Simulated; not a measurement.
A set of 12 reactions (ligand exchange), with CCSD(T)/CBS values in kJ/mol:

```json
{"reaction": "`C=C(S)[SiH2][SiH3]` + `O[SiH3]` → `[SiH3]O[SiH2][SiH3]` + `C=CS`", "ΔE": "-92.7"}
{"reaction": "`O[Si](O)(O)F` + `O[SiH2]O` → `O[SiH2]O[Si](O)(O)O` + H–F", "ΔE": "15.0"}
{"reaction": "`[SiH3][BH][GaH2]` + HCl → `Cl[BH][GaH2]` + SiH₄", "ΔE": "-101.1"}
{"reaction": "`[SiH3]C#CC=S` + `[OH][Ga]([OH])[Cl]` → `[OH][Ga]([Cl])[O][SiH3]` + `C#CC=S`", "ΔE": "-58.9"}
{"reaction": "`C[SiH]([AlH2])Cl` + `N=CS` → `[AlH2]/[N]=C\\S` + `C[SiH2]Cl`", "ΔE": "-98.8"}
{"reaction": "`[GaH2][CH2][GeH3]` + `C[SeH]` → `C[Se][GeH3]` + `[CH3][GaH2]`", "ΔE": "-58.6"}
{"reaction": "`CB(C)Cl` + `O[SiH3]` → `CB(Cl)O[SiH3]` + CH₄", "ΔE": "-138.8"}
{"reaction": "`[OH][Sc]([OH])[Cl]` + H–F → `[OH][Sc]([OH])[F]` + HCl", "ΔE": "3.0"}
{"reaction": "`F[CH2][SnH3]` + `C=N` → `C=[N][SnH3]` + `CF`", "ΔE": "-28.9"}
{"reaction": "`C=C(S)[SiH2][SiH3]` + `CBO` → `CBO[SiH2][SiH3]` + `C=CS`", "ΔE": "-67.2"}
{"reaction": "`CC[SiH](O)[SiH3]` + PH₃ → `CC[SiH](O)P` + SiH₄", "ΔE": "-27.7"}
{"reaction": "`[Cl][Hf]([Cl])([Cl])[SeH]` + CH₃OH → `C[O][Hf]([Cl])([Cl])[Cl]` + H₂Se", "ΔE": "-56.9"}
```

Calculated with an electronic-structure code (gas phase, PBE0-D4/def2-TZVP geometries, no zero-point term in ΔE). CBS: MP2 limit from def2 TZ/QZ plus the TZ coupled-cluster correction, frozen cores. This one scheme is used for every species. DFT in def2-TZVPP. B3LYP here is the variant with VWN-RPA as its local correlation; programs differ in this. def2 core potentials past Kr. For Ga, Ge, Hf, Sc, Se, Sn outer-core shells are correlated without core-valence functions, which leaves a few kJ/mol of doubt a bond. Scalar relativity is left out up to krypton. One conformer a species, not always the lowest.

(1) Give the mean, mean absolute and largest difference (level minus CCSD(T)/CBS, kJ/mol) for: PBE0-D4, B2PLYP, r2SCAN, PBE0, B3LYP, HF/def2-TZVPP, MP2/def2-TZVPP, SCS-MP2/def2-TZVPP, CCSD/def2-TZVPP, CCSD(T)/def2-TZVPP, HF/def2-QZVPP, MP2/def2-QZVPP, SCS-MP2/def2-QZVPP, HF/CBS(def2). (Best estimate.)

The largest T1 diagnostic in the set is 0.016, for `C#CC=S` (customary mark 0.02).

CCSD(T)/CBS is a level of theory with its own doubt, and the functionals carry their triple-zeta basis error, so these figures describe this set and don't rank the functionals.

Answers

(1) The calculation gave: 
```json
{"level": "PBE0-D4", "mean": "3.4", "mean absolute": "5.0", "largest": "10.1"}
{"level": "B2PLYP", "mean": "-3.5", "mean absolute": "5.7", "largest": "-10.2"}
{"level": "r2SCAN", "mean": "-0.7", "mean absolute": "3.7", "largest": "8.9"}
{"level": "PBE0", "mean": "3.7", "mean absolute": "5.7", "largest": "10.9"}
{"level": "B3LYP", "mean": "-3.1", "mean absolute": "7.4", "largest": "15.5"}
{"level": "HF/def2-TZVPP", "mean": "-9.3", "mean absolute": "12.5", "largest": "-28.9"}
{"level": "MP2/def2-TZVPP", "mean": "-1.9", "mean absolute": "3.7", "largest": "-10.9"}
{"level": "SCS-MP2/def2-TZVPP", "mean": "-3.7", "mean absolute": "4.4", "largest": "-9.9"}
{"level": "CCSD/def2-TZVPP", "mean": "-1.5", "mean absolute": "3.1", "largest": "-8.7"}
{"level": "CCSD(T)/def2-TZVPP", "mean": "-0.5", "mean absolute": "1.7", "largest": "-5.9"}
{"level": "HF/def2-QZVPP", "mean": "-10.0", "mean absolute": "13.2", "largest": "-31.2"}
{"level": "MP2/def2-QZVPP", "mean": "-1.9", "mean absolute": "3.8", "largest": "-11.5"}
{"level": "SCS-MP2/def2-QZVPP", "mean": "-3.7", "mean absolute": "4.2", "largest": "-10.3"}
{"level": "HF/CBS(def2)", "mean": "-10.2", "mean absolute": "13.3", "largest": "-31.5"}
```

Wall times of runs on species here (2 to 15 atoms): PBE0-D4/def2-TZVPP single point (42 runs), 0.15 to 13 s each on 2 to 4 threads, plus one NVIDIA H100 GPU for 2 of the runs; CCSD(T)/def2-QZVPP single point (11 runs), 0.75 s to 5.6 min each on 2 to 4 threads, plus one NVIDIA H100 GPU for one of the runs; MP2/def2-QZVPP single point (31 runs), 4.3 to 51 s each on 2 to 4 threads, plus one NVIDIA H100 GPU for 4 of the runs; PBE0-D4/def2-TZVP relaxation (42 runs), 0.65 s to 3.9 min each on 2 to 4 threads, plus one NVIDIA H100 GPU for 4 of the runs; CCSD(T)/def2-TZVPP single point (42 runs), 0.25 s to 18 min each on 2 to 4 threads, plus one NVIDIA H100 GPU for 4 of the runs; PBE0-D4/def2-TZVP vibrational analysis (35 runs), 1.2 s to 4.1 min each on 2 to 4 threads. They ran on various AMD EPYC, Arm Neoverse and Intel Xeon processors (where recorded). Some hosts and some GPUs were shared, so the times are rough. The program was a development build.
